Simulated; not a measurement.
Effect of the nuclear size on neutral livermorium, [Rn] 5f14 6d10 7s2 7p4. Calculated with a radial shooting solver on a logarithmic mesh with Libxc functionals: Dirac Kohn-Sham, relativistic LDA (MacDonald-Vosko exchange, VWN5 correlation), spin-unpolarised, spherical densities, finite nucleus; open shells fill j = l - 1/2 first; Fermi nuclear charge, rms radius 6.12 fm. The rms radius is varied about that value; shifts are against it.

rms radius (fm),total energy shift (eV),density at nucleus (e/bohr^3),1s1/2 shift (meV),2s1/2 shift (meV),6s1/2 shift (meV),6p1/2 shift (meV),7s1/2 shift (meV),7p1/2 shift (meV),7p3/2 shift (meV)
5.4063,-881,5.594e+07,-304000,-68100,-378,-61.3,-56.0,-4.16,2.97
5.5287,-730,5.468e+07,-252000,-56400,-313,-50.9,-46.4,-3.45,2.47
6.1226,0,4.927e+07,0.000,0.000,0.000,0.000,0.000,0.000,0.000
6.5267,496,4.616e+07,171000,38300,212,34.8,31.5,2.36,-1.68
7.1083,1210,4.231e+07,418000,93300,517,85.0,76.6,5.78,-4.11

Slopes of the eigenvalues against <r^2> in GHz/fm^2, as finite differences over the two radii next to the reference (eigenvalue slopes, not the field-shift constants of lines): 1s1/2 8510000, 2s1/2 1900000, 6s1/2 10600, 6p1/2 1720, 7s1/2 1570, 7p1/2 117, 7p3/2 -83.4.

Time and hardware: 5 timed runs behind this took 0.19 to 0.2 s of wall time each (median 0.19 s), on one thread (processor not recorded).
